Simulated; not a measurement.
Relaxation of Yb(fmdH)3 (C₃H₉N₆Yb) with UKS PBE-D4/def2-SVP.

```sh
$ dft run in.yaml --threads 4 --pin off --events-out ev --progress --plain --max-ram 6963MiB
```

```yaml
crystal:
  periodic: [false, false, false]
  atoms:
    - {symbol: Yb, position_ang: [-0.002160, 0.009230, 0.014340]}
    - {symbol: N, position_ang: [0.748600, -0.472210, 2.210990]}
    - {symbol: C, position_ang: [1.951380, -0.015010, 1.940780]}
    - {symbol: N, position_ang: [2.206920, 0.462140, 0.742800]}
    - {symbol: H, position_ang: [0.663790, -0.811480, 3.166160]}
    - {symbol: H, position_ang: [2.737970, -0.030200, 2.711110]}
    - {symbol: H, position_ang: [3.164790, 0.791240, 0.648970]}
    - {symbol: N, position_ang: [-2.212960, 0.740140, 0.457950]}
    - {symbol: C, position_ang: [-1.952520, 1.937910, -0.017730]}
    - {symbol: N, position_ang: [-0.744850, 2.208200, -0.461700]}
    - {symbol: H, position_ang: [-3.176300, 0.643900, 0.770400]}
    - {symbol: H, position_ang: [-2.738880, 2.709180, -0.043280]}
    - {symbol: H, position_ang: [-0.658050, 3.162230, -0.804380]}
    - {symbol: N, position_ang: [-0.466510, -2.191990, -0.727840]}
    - {symbol: C, position_ang: [0.001650, -1.927090, -1.927650]}
    - {symbol: N, position_ang: [0.465660, -0.725030, -2.189770]}
    - {symbol: H, position_ang: [-0.795280, -3.150620, -0.639040]}
    - {symbol: H, position_ang: [0.004710, -2.705960, -2.706560]}
    - {symbol: H, position_ang: [0.802040, -0.634600, -3.145550]}
basis:
  gaussian: {orbitals: def2-SVP}
magnetization: {spin_polarized: true, initial_magnetization: 1}
hamiltonian: {xc: pbe, dispersion: d4}
scf: {lower_state_search: "off"}
output: {orbitals: {seedname: orbitals}}
relax: {f_tol: 0.03, max_steps: 70}
```

Hardware: 4 threads of Arm Neoverse V1 on a shared host. Wall time 2.3 min, peak host memory 0.6 GiB.

Positions (Å) and forces (eV/Å) at steps 1, 2, 3, 4, 5, 6, 7, 8, 10, 12 of 12:

```xyz
19
step=1 energy=-43731.6223 eV
Yb   -0.002    0.009    0.014    0.093   -0.102   -0.013
N     0.749   -0.472    2.211   -0.888   -0.150   -0.005
C     1.951   -0.015    1.941    0.471    0.001    0.373
N     2.207    0.462    0.743   -0.039    0.346   -0.726
H     0.664   -0.811    3.166   -0.159   -0.170    0.135
H     2.738   -0.030    2.711    0.451   -0.006    0.444
H     3.165    0.791    0.649    0.172    0.038   -0.217
N    -2.213    0.740    0.458    0.048   -0.793    0.262
C    -1.953    1.938   -0.018   -0.475    0.476   -0.001
N    -0.745    2.208   -0.462    0.811   -0.028   -0.227
H    -3.176    0.644    0.770   -0.173   -0.179    0.083
H    -2.739    2.709   -0.043   -0.437    0.422   -0.016
H    -0.658    3.162   -0.804    0.175    0.166   -0.090
N    -0.467   -2.192   -0.728   -0.325    0.026    0.717
C     0.002   -1.927   -1.928    0.007   -0.477   -0.375
N     0.466   -0.725   -2.190    0.155    0.869    0.013
H    -0.795   -3.151   -0.639   -0.046   -0.161    0.211
H     0.005   -2.706   -2.707    0.000   -0.440   -0.437
H     0.802   -0.635   -3.146    0.159    0.163   -0.131
19
step=2 energy=-43731.7289 eV
Yb   -0.014    0.020    0.010   -0.127    0.134    0.006
N     0.718   -0.398    2.223   -0.030   -0.190    0.194
C     1.961   -0.022    1.932    0.130    0.095    0.170
N     2.187    0.530    0.744    0.327    0.007   -0.111
H     0.646   -0.851    3.143   -0.085    0.076   -0.197
H     2.792   -0.151    2.674   -0.037   -0.038   -0.051
H     3.180    0.747    0.588   -0.281   -0.032   -0.062
N    -2.232    0.750    0.454    0.113   -0.158    0.034
C    -1.976    1.967   -0.011   -0.188    0.171   -0.036
N    -0.750    2.234   -0.444    0.161   -0.114   -0.010
H    -3.202    0.626    0.750   -0.034   -0.081    0.019
H    -2.774    2.745   -0.043   -0.111    0.114    0.008
H    -0.638    3.192   -0.779    0.083    0.043   -0.018
N    -0.528   -2.178   -0.731    0.013   -0.299    0.090
C     0.017   -1.946   -1.921   -0.138   -0.099   -0.163
N     0.396   -0.702   -2.206    0.177    0.011   -0.170
H    -0.752   -3.170   -0.582    0.030    0.242    0.071
H     0.132   -2.771   -2.672    0.052    0.032    0.055
H     0.839   -0.624   -3.129   -0.055    0.085    0.170
19
step=3 energy=-43731.7348 eV
Yb   -0.043    0.049    0.010    0.028   -0.025    0.003
N     0.715   -0.419    2.201    0.133    0.112    0.127
C     1.960   -0.027    1.916    0.073   -0.361   -0.211
N     2.183    0.495    0.709    0.102    0.067    0.202
H     0.633   -0.876    3.114   -0.051    0.061   -0.085
H     2.802   -0.196    2.640   -0.124    0.112   -0.043
H     3.173    0.695    0.529   -0.146    0.012   -0.019
N    -2.259    0.770    0.440   -0.010    0.045   -0.057
C    -2.009    1.997   -0.016    0.020    0.039    0.079
N    -0.771    2.261   -0.434   -0.066   -0.007    0.003
H    -3.230    0.625    0.725    0.019   -0.023   -0.005
H    -2.807    2.782   -0.036    0.005   -0.023   -0.026
H    -0.637    3.224   -0.751    0.021   -0.022    0.004
N    -0.492   -2.175   -0.696   -0.096   -0.080   -0.229
C     0.015   -1.944   -1.908    0.468   -0.105    0.257
N     0.416   -0.700   -2.185   -0.154   -0.134   -0.130
H    -0.696   -3.165   -0.521   -0.016    0.138    0.019
H     0.182   -2.784   -2.636   -0.147    0.142    0.039
H     0.866   -0.614   -3.101   -0.061    0.052    0.074
19
step=4 energy=-43731.7552 eV
Yb   -0.057    0.063    0.009   -0.001   -0.003   -0.005
N     0.708   -0.410    2.194    0.208    0.029    0.018
C     1.964   -0.067    1.889   -0.086    0.021   -0.107
N     2.175    0.497    0.698    0.056   -0.083    0.191
H     0.623   -0.880    3.099   -0.030    0.014   -0.032
H     2.810   -0.249    2.605   -0.093    0.004   -0.080
H     3.163    0.680    0.500   -0.063   -0.001   -0.019
N    -2.273    0.781    0.431   -0.026    0.099   -0.034
C    -2.022    2.014   -0.011    0.048   -0.041    0.006
N    -0.782    2.274   -0.430   -0.098    0.028    0.027
H    -3.245    0.629    0.714    0.024   -0.005   -0.007
H    -2.820    2.800   -0.031    0.035   -0.037   -0.002
H    -0.641    3.239   -0.740    0.005   -0.028    0.014
N    -0.497   -2.167   -0.686    0.089   -0.053   -0.220
C     0.061   -1.952   -1.880   -0.012    0.090    0.124
N     0.404   -0.695   -2.181   -0.038   -0.236   -0.013
H    -0.681   -3.155   -0.492    0.004    0.066    0.019
H     0.241   -2.795   -2.600   -0.011    0.108    0.089
H     0.870   -0.605   -3.088   -0.013    0.029    0.031
19
step=5 energy=-43731.7602 eV
Yb   -0.068    0.072    0.007   -0.006    0.006   -0.001
N     0.706   -0.409    2.186    0.119    0.025   -0.017
C     1.962   -0.084    1.870   -0.071    0.051   -0.061
N     2.170    0.490    0.685    0.001   -0.058    0.111
H     0.617   -0.884    3.087   -0.017   -0.014    0.009
H     2.810   -0.285    2.575   -0.036   -0.013   -0.038
H     3.155    0.663    0.476    0.003   -0.002   -0.022
N    -2.286    0.790    0.424   -0.025    0.060   -0.018
C    -2.032    2.025   -0.010    0.041   -0.042    0.001
N    -0.791    2.286   -0.421   -0.057    0.029    0.013
H    -3.258    0.636    0.702    0.012   -0.001   -0.006
H    -2.829    2.811   -0.029    0.020   -0.021    0.001
H    -0.646    3.252   -0.724    0.001   -0.017    0.011
N    -0.489   -2.164   -0.675    0.063   -0.010   -0.124
C     0.080   -1.953   -1.862   -0.056    0.077    0.066
N     0.404   -0.695   -2.175   -0.022   -0.136    0.014
H    -0.662   -3.150   -0.469    0.005    0.006    0.021
H     0.279   -2.799   -2.571    0.013    0.045    0.045
H     0.876   -0.604   -3.077    0.012    0.017   -0.005
19
step=6 energy=-43731.7613 eV
Yb   -0.076    0.080    0.006   -0.003    0.001   -0.003
N     0.708   -0.388    2.194   -0.052   -0.004   -0.075
C     1.964   -0.089    1.862    0.031    0.000    0.020
N     2.172    0.499    0.687   -0.079   -0.023   -0.056
H     0.617   -0.880    3.085    0.015    0.001   -0.005
H     2.816   -0.333    2.546    0.014   -0.005    0.009
H     3.158    0.644    0.459    0.006   -0.012    0.010
N    -2.299    0.796    0.411    0.016   -0.010    0.002
C    -2.040    2.034   -0.009   -0.009    0.008    0.000
N    -0.797    2.300   -0.408    0.010   -0.016   -0.003
H    -3.273    0.639    0.680    0.008    0.004   -0.010
H    -2.836    2.820   -0.027    0.004   -0.003    0.001
H    -0.648    3.268   -0.699   -0.004   -0.008    0.010
N    -0.497   -2.168   -0.678    0.023    0.080    0.057
C     0.087   -1.957   -1.855    0.000   -0.034   -0.025
N     0.383   -0.699   -2.185    0.005    0.051    0.080
H    -0.642   -3.154   -0.452    0.013   -0.003   -0.012
H     0.328   -2.806   -2.542    0.005   -0.012   -0.006
H     0.874   -0.606   -3.077   -0.003   -0.017    0.006
19
step=7 energy=-43731.7670 eV
Yb   -0.104    0.106    0.004    0.002   -0.005   -0.004
N     0.698   -0.394    2.167   -0.039    0.015   -0.030
C     1.957   -0.129    1.816    0.022   -0.012    0.051
N     2.156    0.473    0.648   -0.009    0.030   -0.067
H     0.606   -0.900    3.050    0.022   -0.016    0.016
H     2.815   -0.412    2.478   -0.011   -0.004   -0.008
H     3.140    0.593    0.397   -0.001   -0.020    0.017
N    -2.329    0.818    0.394   -0.002   -0.014    0.012
C    -2.065    2.061   -0.006    0.003   -0.020   -0.009
N    -0.819    2.328   -0.394    0.025    0.014   -0.008
H    -3.304    0.655    0.653    0.003    0.019   -0.009
H    -2.859    2.848   -0.019   -0.002    0.004    0.005
H    -0.661    3.301   -0.668   -0.020   -0.011    0.012
N    -0.471   -2.154   -0.641   -0.032   -0.006    0.079
C     0.129   -1.953   -1.810    0.008   -0.022   -0.064
N     0.391   -0.693   -2.161   -0.006    0.041    0.026
H    -0.588   -3.139   -0.391    0.020    0.014   -0.019
H     0.412   -2.810   -2.473    0.007    0.013    0.012
H     0.896   -0.600   -3.044    0.011   -0.022   -0.011
19
step=8 energy=-43731.7685 eV
Yb   -0.121    0.122    0.003   -0.002    0.002    0.000
N     0.689   -0.389    2.155    0.002    0.004    0.008
C     1.950   -0.152    1.787    0.006   -0.023    0.054
N     2.146    0.463    0.625    0.034    0.033   -0.049
H     0.600   -0.909    3.030    0.019   -0.004   -0.002
H     2.812   -0.472    2.429   -0.034    0.007   -0.021
H     3.129    0.555    0.358   -0.020   -0.017    0.018
N    -2.347    0.830    0.383    0.003   -0.013    0.003
C    -2.079    2.075   -0.006   -0.003   -0.005    0.008
N    -0.831    2.347   -0.383    0.021    0.002   -0.011
H    -3.325    0.667    0.633   -0.004    0.017   -0.007
H    -2.873    2.864   -0.015   -0.002    0.001    0.000
H    -0.671    3.322   -0.644   -0.017    0.000    0.006
N    -0.459   -2.146   -0.619   -0.035   -0.041    0.054
C     0.154   -1.950   -1.782    0.028   -0.004   -0.057
N     0.388   -0.688   -2.150   -0.002   -0.002   -0.012
H    -0.547   -3.130   -0.352    0.015    0.023   -0.018
H     0.476   -2.811   -2.424   -0.008    0.036    0.023
H     0.908   -0.598   -3.026    0.002   -0.017    0.003
19
step=10 energy=-43731.7692 eV
Yb   -0.132    0.131    0.000    0.005    0.006    0.014
N     0.682   -0.375    2.152    0.017   -0.011    0.001
C     1.944   -0.166    1.770   -0.007    0.019   -0.001
N     2.142    0.456    0.611    0.008   -0.011    0.007
H     0.598   -0.907    3.022   -0.002    0.004   -0.005
H     2.804   -0.514    2.396   -0.005   -0.003   -0.005
H     3.125    0.517    0.335   -0.009   -0.002    0.002
N    -2.358    0.837    0.378    0.000   -0.009   -0.014
C    -2.087    2.084   -0.005    0.002    0.018    0.033
N    -0.837    2.359   -0.374   -0.003   -0.008   -0.015
H    -3.338    0.678    0.620   -0.002    0.001   -0.003
H    -2.880    2.873   -0.012    0.000   -0.004   -0.008
H    -0.680    3.337   -0.626   -0.002    0.001   -0.002
N    -0.450   -2.144   -0.607    0.004   -0.008   -0.015
C     0.170   -1.946   -1.767   -0.002    0.006    0.016
N     0.379   -0.685   -2.150    0.002   -0.013   -0.011
H    -0.510   -3.127   -0.330   -0.001    0.007   -0.002
H     0.519   -2.806   -2.393   -0.001    0.005    0.002
H     0.910   -0.601   -3.020   -0.005    0.002    0.004
19
step=12 energy=-43731.7693 eV
Yb   -0.132    0.132    0.001    0.000    0.000    0.000
N     0.682   -0.373    2.153   -0.001    0.001    0.001
C     1.944   -0.167    1.770    0.001   -0.001    0.000
N     2.143    0.451    0.610    0.000    0.001    0.001
H     0.596   -0.901    3.025    0.000   -0.001    0.000
H     2.803   -0.517    2.397    0.000    0.001    0.001
H     3.126    0.508    0.334    0.000    0.000   -0.001
N    -2.360    0.836    0.374    0.000    0.000    0.000
C    -2.088    2.085   -0.004    0.000    0.000    0.000
N    -0.839    2.358   -0.379    0.000   -0.001    0.000
H    -3.339    0.678    0.619    0.000    0.000    0.000
H    -2.880    2.875   -0.007    0.000    0.000    0.000
H    -0.682    3.337   -0.627    0.000    0.000    0.000
N    -0.447   -2.144   -0.606   -0.001    0.001   -0.001
C     0.172   -1.945   -1.767    0.000   -0.001    0.000
N     0.376   -0.684   -2.151   -0.001    0.001    0.000
H    -0.502   -3.127   -0.329    0.001    0.000    0.001
H     0.524   -2.804   -2.392    0.000    0.000   -0.001
H     0.904   -0.597   -3.022    0.001    0.000    0.000
```

In the def2 sets Yb takes a core potential; there is no spin–orbit coupling. With an open 4f shell the SCF may have ended on a state above the lowest.
